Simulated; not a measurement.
# Molecular dynamics of Cl2H6Si2

Input file:

```yaml
crystal:
  periodic: [false, false, false]
  atoms:
    - { symbol: Si, position_ang: [-0.6555, 0.6113, -0.7467] }
    - { symbol: Si, position_ang: [0.7597, -1.0774, 0.6376] }
    - { symbol: H, position_ang: [-0.9418, -0.6654, -1.4562] }
    - { symbol: H, position_ang: [-0.2593, 1.4669, -1.8522] }
    - { symbol: Cl, position_ang: [-2.462, 0.9386, 0.0698] }
    - { symbol: H, position_ang: [0.4452, 0.7641, 0.5299] }
    - { symbol: Cl, position_ang: [0.2765, 2.5153, 0.5688] }
    - { symbol: H, position_ang: [1.5507, -1.0158, 1.8651] }
    - { symbol: H, position_ang: [-0.3274, -2.0265, 0.8448] }
    - { symbol: H, position_ang: [1.6138, -1.511, -0.4609] }
magnetization:
  spin_polarized: true
basis:
  gaussian: { orbitals: STO-3G }
hamiltonian:
  xc: cam_b3lyp
  dispersion: d4
md:
  timestep: 0.5
  n_steps: 150
  ensemble: nve
  temperature: 600.0
  initial_velocities: maxwell_boltzmann
  seed: 172583
```

Run as:

```bash
$ dft run input.yaml --threads 1 --pin off --max-ram 2048MiB --backend cpu --events-out ev --progress --plain --runs-dir out
```

It starts from a rough guess of a transition structure, not a stationary point.

Output, in part (step lines, the closing report, with atoms numbered from 0):

```
md step     0: t =     0.00 fs  T =   600.0 K  F+E_penalty+E_count = -40438.91598890 eV  E_kin = 0.620448 eV  conserved = -40438.29554091 eV  (24 SCF iters)
[... lines left out ...]
Total energy: -40440.99423988 eV, -1486.1791264251 hartree
Atom 0 at    -1.087907    -0.474757    -1.285792 Å, force    -0.387407    -0.902912     2.361257 eV/Å
Atom 1 at     0.519164    -0.844873     0.354699 Å, force     0.676375     1.591114    -1.588856 eV/Å
Atom 2 at    -1.752939    -1.771556    -1.015910 Å, force     0.016555     0.886505    -0.528085 eV/Å
Atom 3 at    -1.308744    -0.221388    -2.700014 Å, force     0.507546     0.390756     0.301470 eV/Å
Atom 4 at    -2.204734     0.910740    -0.034537 Å, force     0.051131    -0.203411    -1.089705 eV/Å
Atom 5 at    -0.148741     3.237270     0.379537 Å, force    -2.537946     0.122383    -2.947783 eV/Å
Atom 6 at     0.637610     3.175638     1.346197 Å, force     2.469034    -0.180580     2.958582 eV/Å
Atom 7 at     1.507300     0.160389     0.797573 Å, force    -0.722187    -0.430608    -0.678603 eV/Å
Atom 8 at    -0.483999    -0.876288     1.370058 Å, force     0.204745    -0.914875     0.530908 eV/Å
Atom 9 at     1.270458    -1.978344    -0.128919 Å, force    -0.277846    -0.358372     0.680814 eV/Å
Dipole moment:     0.346487    -0.417533    -0.602426 e Å
```

The steps, from the saved trajectory:

```tsv
time (fs)	T (K)	potential energy less start (eV)	conserved less start (meV/atom)
0.0	600	0.000	0.00
2.5	673	-0.076	-0.01
5.0	789	-0.197	-0.15
7.5	754	-0.158	0.14
10.0	1283	-0.709	-0.30
12.5	1613	-1.048	-0.04
15.0	2080	-1.530	0.04
17.5	2806	-2.286	-0.55
20.0	2784	-2.256	0.17
22.5	2969	-2.454	-0.41
25.0	2540	-2.005	0.07
27.5	2731	-2.205	-0.20
30.0	2718	-2.191	-0.11
32.5	2738	-2.215	-0.50
35.0	2328	-1.787	-0.02
37.5	2183	-1.636	0.05
40.0	2560	-2.032	-0.48
42.5	2565	-2.030	0.21
45.0	2977	-2.462	-0.38
47.5	2804	-2.278	0.06
50.0	3178	-2.669	-0.29
52.5	3077	-2.562	-0.06
55.0	2989	-2.475	-0.46
57.5	2553	-2.019	0.01
60.0	2484	-1.948	0.03
62.5	2886	-2.370	-0.54
65.0	2723	-2.194	0.10
67.5	2673	-2.147	-0.30
70.0	2200	-1.653	0.12
72.5	2514	-1.981	-0.22
75.0	2610	-2.078	0.06
```

The run went to its last step. The conserved energy stayed within 0.56 meV per atom of its start (net change 0.061 meV per atom), so the integration is sound. The system heated up, since it started high on the potential surface and ran downhill. A run of 0.075 ps of so small a system gives no equilibrium averages. The orbitals stay closed-shell, which can raise the energy where a bond breaks towards radicals; this wasn't checked here. Limits of this set-up: minimal basis.

The step under study would form Si1–Cl7, Si2–H6 and break Si1–Si2, H6–Cl7. These pairs go: Si1–Cl7 2.49 → 4.82 Å, Si2–H6 1.87 → 4.14 Å, Si1–Si2 2.60 → 2.33 Å, H6–Cl7 1.76 → 1.25 Å. In the last frame they stand as before the step (other bonds may differ from the relaxed reactants and products). Also parted: Si1–H6 1.69 → 4.18 Å. It ends as ClH + ClH5Si2. Pairs count as bonded within 1.25 times the sum of covalent radii (0.12 Å more for H–H).

Last frame:

```xyz
10
Properties=species:S:1:pos:R:3
Si -1.088 -0.475 -1.286
Si 0.519 -0.845 0.355
H -1.753 -1.772 -1.016
H -1.309 -0.221 -2.700
Cl -2.205 0.911 -0.035
H -0.149 3.237 0.380
Cl 0.638 3.176 1.346
H 1.507 0.160 0.798
H -0.484 -0.876 1.370
H 1.270 -1.978 -0.129
```

Run time: 12 min on 1 CPU thread of a shared host.
